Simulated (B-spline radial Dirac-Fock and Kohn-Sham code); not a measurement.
## Photoelectron lines of Ac⁺ at 9960 eV

System: Ac⁺ in the configuration [Rn] 7s2.

The computed values come from an atomic code on a B-spline grid: the independent-particle Dirac-Slater model, thresholds from Dirac-Fock. The asymmetry parameter β is from the dipole term alone. Kinetic energies are from the vacuum level.

The last column is dσ/dΩ = σ/(4π) · [1 + β P₂(cos θ)] at θ = 90° from the polarisation vector of linearly polarised light.

| subshell | electrons | binding (eV) | kinetic (eV) | σ (kb) | β | dσ/dΩ (kb/sr) |
| --- | --- | --- | --- | --- | --- | --- |
| 3s | 2 | 5024.7 | 4935.3 | 5.09 | 1.85 | 0.0296 |
| 3p1/2 | 2 | 4678.1 | 5281.9 | 7.27 | 1.59 | 0.120 |
| 3p3/2 | 4 | 3937.9 | 6022.1 | 13.3 | 1.69 | 0.164 |
| 3d3/2 | 4 | 3387.0 | 6573.0 | 9.21 | 1.32 | 0.250 |
| 3d5/2 | 6 | 3236.5 | 6723.5 | 11.8 | 1.21 | 0.372 |
| 4s | 2 | 1291.4 | 8668.6 | 1.53 | 1.87 | 0.00792 |
| 4p1/2 | 2 | 1136.5 | 8823.5 | 1.90 | 1.65 | 0.0264 |
| 4p3/2 | 4 | 945.3 | 9014.7 | 3.30 | 1.76 | 0.0311 |
| 4d3/2 | 4 | 696.1 | 9263.9 | 1.98 | 1.35 | 0.0507 |
| 4d5/2 | 6 | 660.7 | 9299.3 | 2.52 | 1.19 | 0.0808 |
| 4f5/2 | 6 | 331.9 | 9628.1 | 0.310 | 0.81 | 0.0147 |
| 4f7/2 | 8 | 323.3 | 9636.7 | 0.373 | 0.77 | 0.0182 |
| 5s | 2 | 294.0 | 9666.0 | 0.387 | 1.87 | 0.00196 |
| 5p1/2 | 2 | 233.5 | 9726.5 | 0.440 | 1.66 | 0.00596 |
| 5p3/2 | 4 | 191.0 | 9769.0 | 0.741 | 1.77 | 0.00666 |
| 5d3/2 | 4 | 99.57 | 9860.4 | 0.354 | 1.36 | 0.00907 |
| 5d5/2 | 6 | 93.36 | 9866.6 | 0.446 | 1.19 | 0.0145 |
| 6s | 2 | 55.86 | 9904.1 | 0.0787 | 1.87 | 0.000397 |
| 6p1/2 | 2 | 36.69 | 9923.3 | 0.0768 | 1.66 | 0.00104 |
| 6p3/2 | 4 | 29.48 | 9930.5 | 0.123 | 1.78 | 0.00109 |
| 7s | 2 | 10.54 | 9949.5 | 0.0112 | 1.87 | 5.63e-05 |

Branching ratios of the spin-orbit partners (statistical value in brackets): 3p 1.83 (2.00), 3d 1.28 (1.50), 4p 1.73 (2.00), 4d 1.27 (1.50), 4f 1.20 (1.33), 5p 1.69 (2.00), 5d 1.26 (1.50), 6p 1.60 (2.00).

Run: 6.5 s of CPU time on 1 thread of Intel(R) Xeon(R) Platinum 8375C CPU @ 2.90GHz (shared host), peak memory 0.50 GiB.
